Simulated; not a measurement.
Ar4+, configuration [Ne] 3s1 3p2 4f1 (not the ground configuration). Method: non-relativistic Kohn-Sham, SOGGA, spin-polarised, spherical densities, point nucleus; open shells are filled with parallel spins first; computed with a radial shooting solver on a logarithmic mesh with Libxc functionals.

Radial electron density D(r) = 4 pi r^2 rho(r):

```
   r/bohr * D(r) (the largest magnitude, 20.7, reaches the edge; | marks zero)
 0.006127 |   *
 0.007978 |     *
  0.01031 |        *
  0.01342 |             *
  0.01747 |                    *
  0.02275 |                            *
  0.02939 |                                      *
  0.03827 |                                               *
  0.04983 |                                                     *
  0.06437 |                                                      *
  0.08382 |                                                 *
   0.1091 |                                         *
    0.141 |                                     *
   0.1836 |                                         *
    0.239 |                                                   *
   0.3113 |                                                      *
   0.4021 |                                            *
   0.5236 |                         *
   0.6817 |           *
   0.8806 |        *
    1.147 |       *
    1.493 |     *
    1.929 |  *
    2.511 |*
     3.27 |*
    4.258 |*
    5.501 *
    7.163 *
    9.327 *
```

D(r) has 3 maxima, at r = 0.0589, 0.294, 1.01 bohr, and minima at 0.142, 0.954 bohr, inside which lie 2.17, 10.65 electrons.

Run time: the run behind this took 0.11 s on one thread (processor not recorded).
